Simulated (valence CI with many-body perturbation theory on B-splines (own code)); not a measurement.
Results of a calculation; reference values are marked as such.
**Level structure of Es85+**

Level of theory: valence CI with perturbative core correlation (CI+MBPT): four valence electrons over a frozen Dirac-Fock core [Ne], a basis of 11 s, 11 p, 10 d, 8 f, 5 g, 2 h functions for each j, with the one-electron correlation potential Σ1, the two-electron term Σ2, the three-electron term Σ3, Breit, model QED; selected CI, second order for the rest, scaled by the run's own slope (own B-spline code, finite nucleus).

No measured spectrum was set against this ion. As an estimate, large intervals hold to a few tenths of a per cent, small ones and those within an open d or f shell to about a per cent. Among the levels kept, up to 610 cm⁻¹ of a level comes from second order outside the variational space, and about a tenth of that is noise between levels of different J, which matters for small intervals.

Levels 46 to 90 of 165, with energies above the lowest level, (3s^2 3p1/2^2) J=0. "Leading %" is the weight of the configuration and term that name the level; weights of strongly mixed levels are sums over their largest components and can fall short, so below about 35 % the name and the second component can differ from the true leading terms, or belong to a minority configuration. In the jj column 3d3/2^4 stands for four electrons in 3d with j = 3/2.

```tsv
No.	Configuration	Term	J	E (eV)	Leading %	Leading jj	Second component
46	3s²3d²	³F	2	3764.2	35	3s^2 3d3/2^2 (50 %)	16 % 3s3p²3d ³F
47	3s²3d²	³P	0	3800.5	36	3s^2 3d3/2^2 (57 %)	31 % 3s3p²3d ³P
48	3s3p²3d	⁵D	4	3898.2	46	3s 3p1/2 3p3/2 3d5/2 (99 %)	35 % 3s3p²3d ⁵F
49	3s3p3d²	⁵G°	2	3909.5	30	3s 3p1/2 3d3/2^2 (68 %)	23 % 3s3p3d² ³F°
50	3s3p²3d	³P	2	3928.6	34	3s 3p1/2 3p3/2 3d5/2 (97 %)	17 % 3s3p²3d ⁵P
51	3s3p²3d	³G	5	3931.0	64	3s 3p1/2 3p3/2 3d5/2 (100 %)	36 % 3s3p²3d ⁵F
52	3p³3d	³P°	0	3937.9	45	3p1/2^2 3p3/2 3d3/2 (68 %)	16 % 3p³3d ⁵D°
53	3s3p²3d	³F	3	3941.6	37	3s 3p1/2 3p3/2 3d5/2 (99 %)	34 % 3s3p²3d ⁵P
54	3s3p3d²	⁵G°	3	3942.7	12	3s 3p1/2 3d3/2^2 (62 %)	12 % 3s3p3d² ³G°
55	3s3p3d²	⁵G°	2	3943.8	23	3p1/2^2 3p3/2 3d3/2 (50 %)	13 % 3p³3d ³D°
56	3p³3d	³D°	1	3949.7	29	3p1/2^2 3p3/2 3d3/2 (83 %)	23 % 3p³3d ³P°
57	3s3p²3d	³D	3	3956.9	59	3s 3p1/2 3p3/2 3d5/2 (96 %)	13 % 3s3p²3d ³F
58	3s3p²3d	³P	1	3960.8	32	3s 3p1/2 3p3/2 3d5/2 (99 %)	28 % 3s3p²3d ³D
59	3s3p²3d	³F	4	3963.4	42	3s 3p1/2 3p3/2 3d5/2 (95 %)	32 % 3s3p²3d ¹G
60	3p³3d	³F°	3	3967.3	17	3p1/2^2 3p3/2 3d3/2 (61 %)	13 % 3p³3d ³G°
61	3s3p²3d	¹D	2	3968.8	34	3s 3p1/2 3p3/2 3d5/2 (97 %)	15 % 3s3p²3d ³P
62	3s3p²3d	³D	3	3976.8	31	3s 3p1/2 3p3/2 3d5/2 (83 %)	16 % 3s²3d² ³F
63	3s3p²3d	³F	4	3980.2	48	3s 3p1/2 3p3/2 3d5/2 (84 %)	22 % 3s3p²3d ³G
64	3s3p²3d	³P	1	3984.1	19	3s 3p1/2 3p3/2 3d5/2 (84 %)	18 % 3s3p²3d ¹P
65	3s²3d²	³P	2	4001.4	14	3s 3p1/2 3p3/2 3d5/2 (71 %)	14 % 3s3p²3d ³D
66	3s3p²3d	³F	3	4003.0	20	3s 3p1/2 3p3/2 3d5/2 (82 %)	20 % 3s3p²3d ¹F
67	3s3p²3d	³D	1	4003.1	26	3s 3p1/2 3p3/2 3d5/2 (91 %)	23 % 3s3p²3d ³S
68	3s3p²3d	³P	0	4006.6	53	3s 3p1/2 3p3/2 3d5/2 (96 %)	41 % 3s3p²3d ¹S
69	3s3p3d²	³D°	1	4007.1	35	3s 3p1/2 3d3/2^2 (97 %)	24 % 3s3p3d² ⁵F°
70	3s3p3d²	³P°	0	4008.7	35	3s 3p1/2 3d3/2^2 (68 %)	31 % 3s3p3d² ⁵D°
71	3s3p3d²	³P°	1	4018.6	24	3s 3p1/2 3d3/2^2 (86 %)	21 % 3s3p3d² ³D°
72	3s3p²3d	³D	2	4019.2	33	3s 3p1/2 3p3/2 3d5/2 (99 %)	27 % 3s3p²3d ³P
73	3s3p3d²	³D°	2	4023.5	15	3s 3p1/2 3d3/2^2 (83 %)	14 % 3s3p3d² ⁵F°
74	3s²3d²	³F	3	4053.5	61	3s^2 3d3/2 3d5/2 (61 %)	12 % 3s3p²3d ³F
75	3s²3d²	¹G	4	4063.9	61	3s^2 3d3/2 3d5/2 (80 %)	19 % 3s²3d² ³F
76	3s²3d²	³P	2	4066.5	34	3s^2 3d3/2 3d5/2 (67 %)	17 % 3s²3d² ¹D
77	3s²3d²	³P	1	4072.7	75	3s^2 3d3/2 3d5/2 (75 %)	9 % 3s3p²3d ³P
78	3s3p3d²	⁵G°	3	4243.6	30	3s 3p1/2 3d3/2 3d5/2 (94 %)	20 % 3s3p3d² ⁵F°
79	3p³3d	³F°	4	4248.2	29	3p1/2^2 3p3/2 3d5/2 (60 %)	14 % 3p³3d ⁵D°
80	3s3p3d²	⁵D°	2	4249.3	17	3s 3p1/2 3d3/2 3d5/2 (82 %)	10 % 3s3p3d² ⁵P°
81	3s3p3d²	⁵D°	1	4258.5	36	3s 3p1/2 3d3/2 3d5/2 (97 %)	34 % 3s3p3d² ⁵P°
82	3p²3d²	³F	2	4258.5	41	3p1/2^2 3d3/2^2 (99 %)	21 % 3p²3d² ⁵G
83	3s3p3d²	⁵G°	4	4262.1	32	3s 3p1/2 3d3/2 3d5/2 (80 %)	20 % 3s3p3d² ³G°
84	3p³3d	³D°	2	4272.1	19	3p1/2^2 3p3/2 3d5/2 (66 %)	15 % 3p³3d ³P°
85	3p³3d	³D°	3	4286.5	14	3s 3p1/2 3d3/2 3d5/2 (58 %)	10 % 3s3p3d² ³G°
86	3s3p3d²	³G°	3	4287.2	23	3s 3p1/2 3d3/2 3d5/2 (78 %)	20 % 3s3p3d² ³F°
87	3s3p3d²	³G°	5	4287.9	33	3s 3p1/2 3d3/2 3d5/2 (100 %)	31 % 3s3p3d² ³H°
88	3s3p3d²	³H°	4	4293.0	46	3s 3p1/2 3d3/2 3d5/2 (94 %)	21 % 3s3p3d² ¹G°
89	3p²3d²	³P	0	4297.1	59	3p1/2^2 3d3/2^2 (99 %)	24 % 3p²3d² ⁵D
90	3s3p3d²	³D°	2	4297.7	24	3s 3p1/2 3d3/2 3d5/2 (98 %)	19 % 3s3p3d² ¹D°
```

Where two levels of one J and parity lie close, their mixing, g and order are uncertain.

Cost: the calculation behind this took 1.8 min (wall time) on one thread of Arm Neoverse V1. The host was shared with other jobs, which can slow a run.
